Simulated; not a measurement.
These are the eigenvalues of the occupied orbitals of an atom or ion with whole-number occupations (eV). Calculated with a radial shooting solver on a logarithmic mesh with Libxc functionals: scalar-relativistic Kohn-Sham, SOGGA, spin-polarised, spherical densities, point nucleus.

orbital  eigenvalue
1s up     -95912.19
1s down   -95912.17
2s up     -17387.81
2s down   -17387.80
2p up     -14784.85
2p down   -14784.84
3s up     -4242.085
3s down   -4242.075
3p up     -3503.931
3p down   -3503.919
3d up     -2786.568
3d down   -2786.557
4s up     -998.6982
4s down   -998.6807
4p up     -757.0329
4p down   -757.0141
4d up     -488.3730
4d down   -488.3520
4f up     -194.3837
4f down   -194.3604
5s up     -186.4092
5s down   -186.3603
5p up     -116.6903
5p down   -116.6410
5d up      -39.5452
5d down    -39.4341
6s up      -19.5711
6s down    -19.0543
6p up       -6.8780
6p down     -6.2921

Which element is it, and in what charge state? The configuration may be excited. Open shells, if any, are filled with parallel spins first.

Answer. Z = 85, astatine, charge 0: At in [Hg] 6p5. The list shows which subshells hold electrons but not how many an open one holds; the 1s level, -3524.7 hartree, gives Z - s = 84.0 by -(Z - s)^2/2, which with screening and relativity narrows Z to a few neighbours, and the depths of the outer levels then fix element, charge and occupations together.

Cost: the calculation behind this took 0.35 s of wall time on one thread (processor not recorded).
